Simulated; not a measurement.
Geometry optimisation, RKS B3LYP-D4/STO-3G.

input.yaml

```yaml
crystal:
  periodic: [false, false, false]
  atoms:
    - { symbol: C, position_ang: [0.2792, -2.1472, -1.3054] }
    - { symbol: Si, position_ang: [1.3008, -0.8839, -0.4308] }
    - { symbol: C, position_ang: [0.2716, 0.6087, 0.1436] }
    - { symbol: O, position_ang: [-0.7166, 0.3001, 1.0342] }
    - { symbol: C, position_ang: [-1.5379, 1.3353, 1.4874] }
    - { symbol: C, position_ang: [-1.3617, 2.5975, 1.1658] }
    - { symbol: O, position_ang: [-1.1643, 3.7038, 0.8567] }
    - { symbol: H, position_ang: [-0.207, -1.629, -2.197] }
    - { symbol: H, position_ang: [-0.5566, -2.4626, -0.6202] }
    - { symbol: H, position_ang: [0.8178, -2.9582, -1.6406] }
    - { symbol: H, position_ang: [1.9482, -1.5408, 0.7521] }
    - { symbol: H, position_ang: [2.4022, -0.4098, -1.3254] }
    - { symbol: H, position_ang: [-0.1364, 1.1373, -0.7503] }
    - { symbol: H, position_ang: [0.9704, 1.2958, 0.6907] }
    - { symbol: H, position_ang: [-2.26, 2.50094, 1.77558] }
basis:
  gaussian: { orbitals: STO-3G }
hamiltonian:
  xc: b3lyp
  dispersion: d4
relax:
  f_tol: 0.02
  max_steps: 50
```

Launched with:

```bash
$ dft run input.yaml --threads 1 --pin off --max-ram 2048MiB --backend cpu --events-out ev --progress --plain --runs-dir out
```

Problem. Where does it end, and by what steps?

Solution. The run converged. Limits of this set-up: minimal basis. After 24 steps the energy has fallen by 7.408 eV; H15 moved furthest, 1.27 Å. The start is strongly strained (largest force component 12 eV/Å), so its close contacts needn't be bonds. Parted: C6–H15. Joined: C5–H15.

| step | energy less start (eV) | largest force component (eV/Å) | accepted |
| --- | --- | --- | --- |
| 0 | 0.0000 | 11.812 | yes |
| 1 | -2.9605 | 3.288 | yes |
| 2 | -4.0022 | 3.395 | yes |
| 3 | -4.5224 | 1.914 | yes |
| 4 | -4.9405 | 2.069 | yes |
| 5 | -5.5369 | 2.672 | yes |
| 6 | -6.3156 | 2.395 | yes |
| 7 | -6.7392 | 2.910 | yes |
| 8 | -6.9063 | 3.539 | yes |
| 9 | -7.2037 | 1.490 | yes |
| 10 | -7.2568 | 1.182 | yes |
| 11 | -7.3294 | 1.180 | yes |
| 12 | -7.3698 | 0.618 | yes |
| 13 | -7.3653 | 0.429 | no |
| 14 | -7.3913 | 0.170 | yes |
| 15 | -7.3850 | 0.330 | no |
| 16 | -7.3982 | 0.100 | yes |
| 17 | -7.4008 | 0.144 | yes |
| 18 | -7.4029 | 0.309 | yes |
| 19 | -7.4052 | 0.353 | yes |
| 20 | -7.4064 | 0.177 | yes |
| 21 | -7.4070 | 0.057 | yes |
| 22 | -7.4075 | 0.043 | yes |
| 23 | -7.4075 | 0.032 | yes |
| 24 | -7.4077 | 0.015 | yes |

```xyz
15
Properties=species:S:1:pos:R:3
C 0.160 -2.012 -1.299
Si 1.312 -0.866 -0.368
C 0.388 0.711 0.134
O -0.780 0.309 0.958
C -1.522 1.479 1.361
C -1.231 2.743 1.037
O -0.965 3.907 0.747
H -0.211 -1.543 -2.219
H -0.710 -2.274 -0.684
H 0.666 -2.944 -1.579
H 1.821 -1.511 0.821
H 2.425 -0.473 -1.202
H 0.048 1.274 -0.762
H 1.047 1.397 0.708
H -2.398 1.252 1.983
```

The run took 57 s on 1 thread of Intel(R) Xeon(R) 6975P-C (Granite Rapids), on a shared host, peak memory 0.23 GiB.
